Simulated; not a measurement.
Molecular dynamics of Ti27HO2

The input (input.yaml):

```yaml
crystal:
  lattice:
    - [8.85, 0.0, 0.0]
    - [4.425, 7.664325, 0.0]
    - [0.0, 0.0, 18.6846]
  atoms:
    - { symbol: Ti, position: [0.0, 0.0, 0.05352] }
    - { symbol: Ti, position: [0.3333333, 0.0, 0.05352] }
    - { symbol: Ti, position: [0.6666667, 0.0, 0.05352] }
    - { symbol: Ti, position: [0.0, 0.3333333, 0.05352] }
    - { symbol: Ti, position: [0.3333333, 0.3333333, 0.05352] }
    - { symbol: Ti, position: [0.6666667, 0.3333333, 0.05352] }
    - { symbol: Ti, position: [0.0, 0.6666667, 0.05352] }
    - { symbol: Ti, position: [0.3333333, 0.6666667, 0.05352] }
    - { symbol: Ti, position: [0.6666667, 0.6666667, 0.05352] }
    - { symbol: Ti, position: [-0.1111111, 0.2222222, 0.1788799] }
    - { symbol: Ti, position: [0.2222222, 0.2222222, 0.1788799] }
    - { symbol: Ti, position: [0.5555556, 0.2222222, 0.1788799] }
    - { symbol: Ti, position: [-0.1111111, 0.5555556, 0.1788799] }
    - { symbol: Ti, position: [0.2222222, 0.5555556, 0.1788799] }
    - { symbol: Ti, position: [0.5555556, 0.5555556, 0.1788799] }
    - { symbol: Ti, position: [-0.1111111, 0.8888889, 0.1788799] }
    - { symbol: Ti, position: [0.2222222, 0.8888889, 0.1788799] }
    - { symbol: Ti, position: [0.5555556, 0.8888889, 0.1788799] }
    - { symbol: Ti, position: [0.0, 0.0, 0.3042399] }
    - { symbol: Ti, position: [0.3333333, 0.0, 0.3042399] }
    - { symbol: Ti, position: [0.6666667, 0.0, 0.3042399] }
    - { symbol: Ti, position: [0.0, 0.3333333, 0.3042399] }
    - { symbol: Ti, position: [0.3333333, 0.3333333, 0.3042399] }
    - { symbol: Ti, position: [0.6666667, 0.3333333, 0.3042399] }
    - { symbol: Ti, position: [0.0, 0.6666667, 0.3042399] }
    - { symbol: Ti, position: [0.3333333, 0.6666667, 0.3042399] }
    - { symbol: Ti, position: [0.6666667, 0.6666667, 0.3042399] }
    - { symbol: O, position: [0.5690894, 0.5421477, 0.5166379] }
    - { symbol: O, position: [0.5589393, 0.4345709, 0.5701579] }
    - { symbol: H, position: [0.5508193, 0.3485093, 0.5433979] }
basis:
  ecutwfc: 420.0
kpoints:
  mp_grid: { grid: [2, 2, 1] }
hamiltonian:
  xc: pbe
  dispersion: d3bj
scf:
  occupations: { method: fermi_dirac, width: 0.1 }
  lower_state_search: "off"
md:
  timestep: 0.5
  n_steps: 340
  ensemble: nve
  initial_velocities: zero
  seed: 318588
  initial_site_velocities:
    - { site: 27, velocity: [0.0, 0.0, -0.010813] }
    - { site: 28, velocity: [0.0, 0.0, -0.010813] }
    - { site: 29, velocity: [0.0, 0.0, -0.010813] }
  constraints: [{ sites: [0, 1, 2, 3, 4, 5, 6, 7, 8] }]
```

Launched with:

```bash
$ dft run input.yaml --threads 4 --pin off --max-ram 10240MiB --backend cpu --events-out ev --progress --plain --runs-dir out
```

It starts from an unrelaxed structure (largest force component 1.91 eV/Å).

Output, in part (step lines):

```
md step     0: t =     0.00 fs  T =    73.7 K  F+E_penalty+E_count = -68630.67179064 eV  E_kin = 0.199983 eV  conserved = -68630.47180721 eV  (22 SCF iters)
[... lines left out ...]
```

The steps, from the saved trajectory:

| time (fs) | T (K) | potential energy less start (eV) | conserved less start (meV/atom) |
| --- | --- | --- | --- |
| 0 | 74 | 0.000 | 0.00 |
| 5.5 | 91 | -0.046 | -0.01 |
| 11 | 113 | -0.109 | -0.03 |
| 16.5 | 129 | -0.152 | -0.03 |
| 22 | 159 | -0.232 | -0.03 |
| 27.5 | 187 | -0.309 | -0.02 |
| 33 | 209 | -0.368 | -0.01 |
| 38.5 | 249 | -0.476 | 0.00 |
| 44 | 299 | -0.611 | -0.02 |
| 49.5 | 343 | -0.732 | -0.03 |
| 55 | 389 | -0.857 | -0.03 |
| 60.5 | 440 | -0.996 | -0.02 |
| 66 | 490 | -1.130 | -0.01 |
| 71.5 | 554 | -1.303 | -0.01 |
| 77 | 650 | -1.566 | -0.02 |
| 82.5 | 772 | -1.896 | -0.03 |
| 88 | 923 | -2.307 | -0.02 |
| 93.5 | 1126 | -2.857 | -0.01 |
| 99 | 1384 | -3.557 | -0.01 |
| 104.5 | 1631 | -4.229 | -0.03 |
| 110 | 1610 | -4.172 | -0.07 |
| 115.5 | 1461 | -3.764 | 0.03 |
| 121 | 2208 | -5.796 | -0.10 |
| 126.5 | 2208 | -5.793 | -0.04 |
| 132 | 2056 | -5.384 | -0.06 |
| 137.5 | 1774 | -4.615 | -0.01 |
| 143 | 2145 | -5.626 | -0.09 |
| 148.5 | 2411 | -6.346 | -0.06 |
| 154 | 2154 | -5.646 | 0.00 |
| 159.5 | 1970 | -5.147 | -0.01 |
| 165 | 1967 | -5.141 | -0.03 |

All steps were run. The conserved energy stayed within 0.12 meV per atom of its start (net change -0.057 meV per atom), so the integration is sound. A run of 0.17 ps of so small a system gives no equilibrium averages. Limits of this set-up: coarse k mesh, thin slab, slab without dipole correction, odd electron count without spin, a typed lattice constant that wasn't relaxed here.

Mean squared displacements from the first frame to the last: Ti 0.17 Å², O 20.12 Å², H 7.17 Å².

Last frame:

```xyz
30
Lattice="8.8500 0.0000 0.0000 4.4250 7.6643 0.0000 0.0000 0.0000 18.6846" Properties=species:S:1:pos:R:3
Ti 0.000 0.000 1.000
Ti 2.950 0.000 1.000
Ti 5.900 0.000 1.000
Ti 1.475 2.555 1.000
Ti 4.425 2.555 1.000
Ti 7.375 2.555 1.000
Ti 2.950 5.109 1.000
Ti 5.900 5.109 1.000
Ti 8.850 5.109 1.000
Ti -0.013 1.739 3.018
Ti 2.932 1.695 2.954
Ti 5.923 1.734 3.009
Ti 1.456 4.269 3.017
Ti 4.450 4.275 3.026
Ti 7.365 4.256 3.200
Ti 2.950 6.828 2.978
Ti 5.890 6.779 3.006
Ti 8.873 6.795 2.986
Ti -0.031 -0.064 5.202
Ti 2.941 0.054 5.125
Ti 5.912 -0.071 5.194
Ti 1.560 2.482 5.163
Ti 4.337 2.489 5.147
Ti 7.409 1.963 5.429
Ti 2.918 5.139 5.203
Ti 5.133 5.327 5.454
Ti 9.724 5.303 5.387
O 6.916 5.107 4.718
O 7.143 3.351 6.829
H 7.302 3.532 7.777
```

Time of the run: 41 min on 4 threads of Intel(R) Xeon(R) 6975P-C (Granite Rapids), on a shared host, peak memory 5.3 GiB.
